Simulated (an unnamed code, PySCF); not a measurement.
Reaction R1 → P1 + P2, each structure at its B3LYP-D3(BJ)/def2-TZVP stationary point, reached from a drawn start (curvature not checked).
R1, F5W (SMILES [F][W]([F])([F])([F])[F]) (charge 0, multiplicity 2):
```xyz
6

W     -0.029     0.046     0.000
F     -0.029     0.052     1.897
F     -0.028     0.040    -1.898
F      1.805    -0.147     0.000
F     -0.920     1.638    -0.005
F     -0.798    -1.629     0.005
```
P1, F4W (SMILES [F][W]([F])([F])[F]) (charge 0, multiplicity 3):
```xyz
5

W     -0.00009    -0.00004     0.10751
F      1.05765     1.02975     1.24669
F      0.88110    -0.90160    -1.29694
F     -0.87685     0.90412    -1.29804
F     -1.06180    -1.03223     1.24078
```
P2: F atom, charge 0, multiplicity 2.

P less R. No zero-point or thermal terms; open shells are unrestricted; no spin–orbit coupling. The spin states of the d-block species are the ones drawn and need not be the lowest.

Cores are frozen in the correlated methods.

Run with the unnamed code with Gaussian orbitals; PySCF for M06-2X. No computed number here is a measurement. Elements past Kr take the def2 small-core potentials, without spin–orbit coupling.

```csv
level,reaction energy (eV)
HF/def2-SVP,2.597
HF/def2-TZVPP,2.916
revPBE/def2-TZVPP,5.245
B97M-V/def2-TZVPP,5.341
M06-2X/def2-TZVPP,5.048
MP2/def2-TZVPP,5.496
SCS-MP2/def2-TZVPP,5.313
SCS-MP2/def2-QZVPP,(withheld)
CCSD(T)/def2-TZVPP,(withheld)
```

**Question.** Complete the blanks.

**Answer.** 
- SCS-MP2/def2-QZVPP, reaction energy (eV): 5.409
- CCSD(T)/def2-TZVPP, reaction energy (eV): 5.073
